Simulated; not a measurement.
Values are calculated unless marked as measured or tabulated.
W IV, 71 electrons, occupied as [Kr] 4d10 4f14 5p6 5d3 6d2 (not the ground configuration). Level of theory: Dirac Kohn-Sham, LDA (Slater exchange, Perdew-Wang correlation), spin-unpolarised, spherical densities, finite nucleus; open shells fill j = l - 1/2 first; Fermi nuclear charge, rms radius 5.3658 fm (a radial shooting solver on a logarithmic mesh with Libxc functionals).

Radial electron density D(r) = 4 pi r^2 rho(r):

```
   r/bohr * D(r) (the largest magnitude, 134, reaches the edge; | marks zero)
 0.001716 |      *
 0.002345 |          *
 0.003204 |               *
 0.004377 |                      *
 0.005979 |                              *
 0.008168 |                                     *
  0.01107 |                                          *
  0.01512 |                                         *
  0.02066 |                                      *
  0.02823 |                                      *
  0.03856 |                                              *
  0.05268 |                                                      *
   0.0714 |                                                  *
  0.09754 |                                          *
   0.1333 |                                               *
    0.182 |                                               *
   0.2487 |                             *
   0.3398 |                           *
   0.4605 |                             *
   0.6291 |                 *
   0.8594 |       *
    1.174 |    *
    1.604 | *
    2.174 |*
     2.97 *
    4.057 *
    5.543 *
    7.572 *
    10.34 *
```

D(r) has 5 maxima, at r = 0.0126, 0.0566, 0.156, 0.418, 3.38 bohr, and minima at 0.0244, 0.102, 0.297, 2.88 bohr, inside which lie 2.02, 11.08, 29.99, 69.31 electrons.

Timing: the calculation behind this took 0.17 s of wall time on one thread (processor not recorded).
